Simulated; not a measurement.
# Molecular dynamics of Be12HC

input.yaml

```yaml
accuracy: low
crystal:
  lattice:
    - [4.58, 0.0, 0.0]
    - [2.29, 3.966396, 0.0]
    - [0.0, 0.0, 18.58843]
  atoms:
    - { symbol: Be, position: [0.0, 0.0, 0.0537969] }
    - { symbol: Be, position: [0.5, 0.0, 0.0537969] }
    - { symbol: Be, position: [0.0, 0.5, 0.0537969] }
    - { symbol: Be, position: [0.5, 0.5, 0.0537969] }
    - { symbol: Be, position: [-0.1666667, 0.3333333, 0.1503201] }
    - { symbol: Be, position: [0.3333333, 0.3333333, 0.1503201] }
    - { symbol: Be, position: [-0.1666667, 0.8333333, 0.1503201] }
    - { symbol: Be, position: [0.3333333, 0.8333333, 0.1503201] }
    - { symbol: Be, position: [0.0, 0.0, 0.2468433] }
    - { symbol: Be, position: [0.5, 0.0, 0.2468433] }
    - { symbol: Be, position: [0.0, 0.5, 0.2468433] }
    - { symbol: Be, position: [0.5, 0.5, 0.2468433] }
    - { symbol: C, position: [0.1707389, 0.1551717, 0.4372261] }
    - { symbol: H, position: [0.1792547, 0.1589633, 0.4964027] }
basis:
  ecutwfc: 420.0
kpoints:
  mp_grid: { grid: [3, 3, 1] }
hamiltonian:
  xc: pbe
  dispersion: d3bj
scf:
  occupations: { method: fermi_dirac, width: 0.05 }
  lower_state_search: "off"
md:
  timestep: 0.5
  n_steps: 500
  ensemble: nve
  initial_velocities: zero
  seed: 979752
  initial_site_velocities:
    - { site: 12, velocity: [0.030309, 0.0, -0.036121] }
    - { site: 13, velocity: [0.030309, 0.0, -0.036121] }
  constraints: [{ sites: [0, 1, 2, 3] }]
```

Run as:

```bash
$ dft run input.yaml --threads 1 --pin off --max-ram 3072MiB --backend cpu --events-out ev --progress --plain --runs-dir out
```

It starts from an unrelaxed structure (largest force component 1.17 eV/Å).

Output, in part (step lines):

```
md step     0: t =     0.00 fs  T =  1160.5 K  F+E_penalty+E_count = -1371.67736225 eV  E_kin = 1.500018 eV  conserved = -1370.17734402 eV  (15 SCF iters)
[... lines left out ...]
```

The steps, from the saved trajectory:

| time (fs) | T (K) | potential energy less start (eV) | conserved less start (meV/atom) |
| --- | --- | --- | --- |
| 0.0 | 1160 | 0.000 | 0.00 |
| 8.0 | 1217 | -0.074 | -0.01 |
| 16.0 | 1344 | -0.238 | -0.01 |
| 24.0 | 1731 | -0.738 | 0.02 |
| 32.0 | 3057 | -2.452 | 0.03 |
| 40.0 | 3538 | -3.077 | -0.31 |
| 48.0 | 5242 | -5.281 | -0.35 |
| 56.0 | 2574 | -1.826 | 0.15 |
| 64.0 | 2776 | -2.090 | -0.09 |
| 72.0 | 2288 | -1.459 | -0.09 |
| 80.0 | 2173 | -1.309 | -0.01 |
| 88.0 | 3508 | -3.036 | -0.17 |
| 96.0 | 2947 | -2.310 | -0.06 |
| 104.0 | 2047 | -1.146 | -0.06 |
| 112.0 | 3334 | -2.811 | -0.13 |
| 120.0 | 3090 | -2.496 | -0.07 |
| 128.0 | 2638 | -1.910 | -0.07 |
| 136.0 | 3484 | -3.004 | -0.03 |
| 144.0 | 3558 | -3.101 | -0.16 |
| 152.0 | 2874 | -2.215 | 0.00 |
| 160.0 | 2660 | -1.941 | -0.19 |
| 168.0 | 2940 | -2.302 | -0.08 |
| 176.0 | 2775 | -2.087 | -0.08 |
| 184.0 | 1821 | -0.855 | -0.12 |
| 192.0 | 2721 | -2.019 | -0.09 |
| 200.0 | 2919 | -2.273 | -0.02 |
| 208.0 | 2513 | -1.749 | -0.10 |
| 216.0 | 1610 | -0.579 | 0.10 |
| 224.0 | 1942 | -1.011 | -0.12 |
| 232.0 | 2320 | -1.499 | 0.00 |
| 240.0 | 2447 | -1.666 | -0.14 |
| 248.0 | 2166 | -1.302 | -0.13 |

The run went to its last step. The conserved energy stayed within 0.64 meV per atom of its start (net change 0.014 meV per atom), so the integration is sound. A run of 0.25 ps of so small a system gives no equilibrium averages. Limits of this set-up: coarse k mesh, thin slab, slab without dipole correction, odd electron count without spin, low accuracy level.

Mean squared displacements from the first frame to the last: Be 1.87 Å², C 5.09 Å², H 5.28 Å².

Last frame:

```xyz
14
Lattice="4.5800 0.0000 0.0000 2.2900 3.9664 0.0000 0.0000 0.0000 18.5884" Properties=species:S:1:pos:R:3
Be 0.000 0.000 1.000
Be 2.290 0.000 1.000
Be 1.145 1.983 1.000
Be 3.435 1.983 1.000
Be -0.066 1.008 3.624
Be 2.250 1.603 2.940
Be 1.380 3.212 3.506
Be 3.170 3.201 4.646
Be 0.486 0.930 6.987
Be 3.515 -0.857 6.184
Be 1.921 1.243 5.283
Be 3.248 2.439 6.574
C 3.059 0.761 6.955
H 2.848 0.085 7.739
```

The run took 7.8 min on 1 thread of AMD EPYC 9R45 96-Core Processor (Zen 5) (shared host), peak memory 0.55 GiB.
